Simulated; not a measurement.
Polarisability of the neptunium ion Np3+, [Rn] 5f4, at imaginary frequency. Calculated with a radial shooting solver on a logarithmic mesh with Libxc functionals: scalar-relativistic Kohn-Sham, PBE, spin-unpolarised, spherical densities, finite nucleus; Fermi nuclear charge, rms radius 5.7436 fm. Response by self-consistent Sternheimer equations with the Hartree and adiabatic LDA kernel, the relativistic mass of each level held fixed and spin-orbit coupling left out.

w (hartree),alpha1(iw) (bohr^3)
0.00266,10.77
0.0143,10.75
0.0360,10.67
0.0697,10.41
0.118,9.906
0.186,9.197
0.280,8.408
0.413,7.570
0.605,6.572
0.892,5.300
1.35,3.808
2.12,2.355
3.59,1.209
6.94,0.4652
17.5,0.1069

Static values: alpha1 = 10.77 bohr^3 (1.596 angstrom^3; uncoupled 23.58).

Run time: the run behind this took 1 s of wall time on one thread (processor not recorded).
